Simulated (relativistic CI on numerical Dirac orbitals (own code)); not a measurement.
Computed by Dirac-Coulomb-Breit CI, separate exchange-only KLI orbitals for each configuration, a model potential for QED, unscaled Slater integrals (own radial code, finite nucleus).

The strongest absorption lines from the ground level of an ion, among the configurations computed and to levels below about 392 eV (vacuum wavelength in Å, gf): 38.645 (5.9), 39.062 (2.7), 39.118 (0.48), 39.824 (0.73), 42.897 (0.55), 47.162 (0.48), 47.164 (0.36), 48.159 (0.44).

Which ion is it?
A. Rn47+
B. Rn45+
C. Pt39+
D. Rn49+

A. Rn47+ has 39 electrons and the ground level 4s2.4p6.4d3 4F_3/2; the strongest line goes to 4s2.4p6.4d2.4f 2F°_5/2. The pattern of lines fixes the number of electrons, and along that sequence the line energies rise steadily with the charge (about as its square where n changes within one kind of shell, about linearly where n is kept but much faster in heavy ions where fine structure, which grows about as Z⁴, sets the gap, and irregularly where shells cross), which fixes Z. Configurations outside the model, such as inner-shell arrays, can give stronger lines. At this charge energies of transitions that change n are usually good to better than 1 %, and those within a shell (Δn = 0) to a few per cent.

LS names give the leading component of a level, which can be under half, so a name can repeat, a term be missing and a line seem to break the LS rules.

The run behind this took 1.4 s (wall time) on one thread of Arm Neoverse V2. The host was shared with other jobs, which can slow a run.
